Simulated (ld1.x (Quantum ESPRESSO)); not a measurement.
# Pseudopotential generation for Fe (Z = 26): PAW, LDA (PZ), fully relativistic.

ld1.x (Quantum ESPRESSO) 7.5 input, shortened:

```
&input
   title='Fe', zed=26., rel=2, dft='PZ', iswitch=3,
   config='[Ar] 3d6.5 4s1.5 4p0', rel_dist='average'
 /
 &inputp
   pseudotype=3, lpaw=.true., tm=.true., lloc=-2, rcloc=1.05,
   nlcc=.true., new_core_ps=.true., rcore=1.10,
   which_augfun='BESSEL', rmatch_augfun=0.85
 /
6
4S  1  0   1.50   0.00  1.70  2.30  0.0
4S  1  0   0.00   1.50  1.70  2.30  0.0
4P  2  1   0.00   0.00  2.60  3.55  0.0
4P  2  1   0.00   4.85  2.60  3.55  0.0
3D  3  2   6.50   0.00  1.00  1.35  0.0
3D  3  2   0.00   0.35  1.00  1.35  0.0
 &test
   configts(1)='3d6.5 4s1.5 4p0'
 /
```

Open shells are filled in proportion to 2j + 1 (rel_dist='average').

All-electron outer shells of the reference configuration (LDA (PZ), scalar-relativistic, ld1.x):

| shell | level (eV) | outermost node (bohr) | outermost maximum (bohr) |
| --- | --- | --- | --- |
| 3s | -91.06 | 0.33 | 0.70 |
| 3p | -57.55 | 0.30 | 0.72 |
| 3d | -5.73 | – | 0.72 |
| 4s | -4.95 | 1.01 | 2.44 |
| 4p | -1.18 | 1.11 | 3.46 |

**Question.** Does the generator finish with these settings?

**Answer.** Yes, a potential is produced and its reference levels are reproduced.

**Question.** Tests: 3d6 4s2 4p0; 3d6 4s1 4p0; 3d6 4s0 4p0; 3d7 4s1 4p0; 3d4 4s0 4p0; 3d7 4s0 4p0; 3d6 4s1.5 4p0. Which has the largest error in its energy relative to the reference configuration, and how large is it?

**Answer.** 3d4 4s0 4p0, with -2074 meV (all-electron minus pseudo) on +114.13 eV.

The ghost test of this file was not conclusive.

The calculation behind this took 2.4 s (wall time) on one thread (processor not recorded).
